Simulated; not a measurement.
`NC1=N[SiH]1[SiH3]` + H₂ → `[SiH3][SiH]1C=N1` + NH₃  (hydrogenolysis of a C–N bond)

Gas-phase electronic energies from the program, PBE0-D4/def2-TZVP geometries. CCSD(T)/CBS adds triple-zeta CCSD(T) − MP2 to the extrapolated MP2 energy (def2 sets, frozen cores). This one scheme is used for every species. Functionals use def2-TZVPP. HSE06 is defined as in plane-wave codes. One conformer a species, not always the lowest.

(1) Is it downhill or uphill in electronic energy at CCSD(T)/CBS, and by how much? (Best estimate.)

(2) What do these levels give: B97M-V, CAM-B3LYP-D4, ωB97X-V, HSE06, MP2/def2-SVP, CCSD(T)/def2-TZVPP? (Estimate.)

Largest T1 diagnostic among the species: 0.017.

Answers

(1) Computed: Downhill: ΔE = -17.7 kJ/mol.

(2) The program gave: B97M-V -9.5, CAM-B3LYP-D4 -5.7, ωB97X-V -8.0, HSE06 -5.3, MP2/def2-SVP 1.3, CCSD(T)/def2-TZVPP -18.6 kJ/mol.

The D4 term adds +7.0 kJ/mol with B3LYP and +3.9 kJ/mol with PBE0; it sums over pairs of atoms, weighted by their polarisabilities, and B3LYP, whose exchange is more repulsive, gets the larger term. From r2SCAN to r2SCAN0 (25 % exact exchange), in def2-TZVPP and without D4, ΔE moves by −3.9 kJ/mol. Leaving LDA and LC-ωPBE aside and taking each functional with its dispersion term where it has one, the values, not all of them listed here, spread over 17.0 kJ/mol, from B2PLYP to revPBE-D4. LDA lies +18.8 kJ/mol from PBE without D4.

B3LYP here is the variant with VWN-RPA as its local correlation; programs differ in this.

Wall-clock times of runs on species here (2 to 11 atoms): revPBE-D4/def2-TZVPP single point (4 runs), 0.1 to 2.5 s each; CAM-B3LYP-D4/def2-TZVPP single point (4 runs), 0.1 to 4.4 s each; wB97X-V/def2-TZVPP single point (4 runs), 0.15 to 10 s each; PBE0-D4/def2-TZVP vibrational analysis (4 runs), 0.15 s to 3.1 min each. They ran on 2 to 4 threads of AMD EPYC 7R13 or Arm Neoverse V1 (where recorded). Some hosts were shared with other jobs. The program was a development build.
